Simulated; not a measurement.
Calculated with an electronic-structure code (gas phase, PBE0-D4/def2-TZVP geometries, no zero-point term in ΔE). CCSD(T)/CBS is the MP2 limit (def2-TZVPP, def2-QZVPP) plus CCSD(T) − MP2 in def2-TZVPP, frozen cores. This one scheme is used for every species. Functionals use def2-TZVPP. B3LYP here is the variant with VWN-RPA as its local correlation; programs differ in this. HSE06 is defined as in plane-wave codes. One conformer a species, not always the lowest.

Consider the cleavage of the Si–B bond: `CB[SiH2][AlH2]` + CH₃OH → `CO[SiH2][AlH2]` + `BC`.

`CB[SiH2][AlH2]`:

Z-matrix (Å, degrees):
```
C
B 1 1.555
H 1 1.094 2 113.2
H 1 1.091 2 116.2 3 -128.6
H 1 1.103 2 104.8 3 113.7
Si 2 1.992 1 123.5 3 138.2
H 2 1.202 1 118.5 3 -38.4
Al 6 2.463 2 101.8 1 -89.7
H 6 1.491 2 115.0 1 152.3
H 6 1.494 2 113.6 1 25.4
H 8 1.590 6 119.7 2 78.9
H 8 1.589 6 121.4 2 -99.3
```

CH₃OH:

Cartesian coordinates in Å:
```
C -0.151 -0.198 0.255
O -0.098 0.650 -0.869
H -1.205 -0.391 0.460
H 0.291 0.263 1.147
H 0.343 -1.161 0.075
H 0.821 0.836 -1.068
```

`CO[SiH2][AlH2]`:

```xyz
11

C     0.916   -1.438   -1.269
O     0.698   -0.618   -0.144
Si   -0.589    0.419   -0.064
Al   -0.522    1.606    2.088
H     1.812   -2.035   -1.092
H     1.068   -0.840   -2.176
H     0.071   -2.116   -1.440
H    -0.548    1.361   -1.231
H    -1.865   -0.350   -0.246
H     0.618    1.342    3.161
H    -1.659    2.670    2.413
```

`BC`:

Cartesian coordinates in Å:
```
B -0.234 0.757 0.381
C 0.249 -0.569 -0.255
H -0.797 0.764 1.439
H -0.114 1.798 -0.201
H 0.464 -1.373 0.451
H -0.629 -0.907 -0.836
H 1.061 -0.470 -0.978
```

| level | ΔE (kJ/mol) | difference from CCSD(T)/CBS |
| --- | --- | --- |
| revPBE-D4 | -57.0 | 22.8 |
| B3LYP-D4 | -82.0 | -2.2 |
| HSE06-D4 | -63.3 | 16.5 |
| PBE-QIDH | -76.5 | 3.3 |
| BLYP | -78.3 | 1.5 |
| HSE06 | -64.4 | 15.4 |
| CAM-B3LYP | -91.6 | -11.8 |
| LC-ωPBE | -76.9 | 2.9 |
| MP2/def2-SVP | -74.7 | 5.1 |
| CCSD/def2-SVP | -71.1 | 8.7 |
| CCSD(T)/CBS | -79.8 | 0 |

Largest T1 diagnostic among the species: 0.014.

In def2-TZVPP, CCSD(T) changes the Hartree–Fock value by +31.1 kJ/mol (the triples alone add +4.5 kJ/mol) and MP2 changes it by +24.0 kJ/mol. Leaving LDA and LC-ωPBE aside and taking each functional with its dispersion term where it has one, the values, not all of them listed here, spread over 37.1 kJ/mol, from BHLYP-D4 to PBE-D4.

CCSD(T)/CBS has its own doubt, a few kJ/mol and more with outer-core shells, so smaller differences from it don't rank the levels.

Wall times of runs on species here (6 to 12 atoms): revPBE-D4/def2-TZVPP single point (4 runs), 1.1 to 3.5 s each on 2 threads; PBE-D4/def2-TZVPP single point (4 runs), 1.4 to 4.3 s each on 2 threads; BHLYP-D4/def2-TZVPP single point (4 runs), 1.3 to 5.5 s each on 2 threads; MP2/def2-QZVPP single point (2 runs), 36 to 39 s each on 2 threads; CCSD(T)/def2-QZVPP single point (2 runs), 6.5 to 87 s each on 2 threads, plus one NVIDIA H100 GPU for one of the runs; CCSD(T)/def2-TZVPP single point (4 runs), 6.5 s to 11 min each on 2 threads. The processor was Arm Neoverse V1 (where recorded). Some hosts and some GPUs were shared, and the program was a development build.
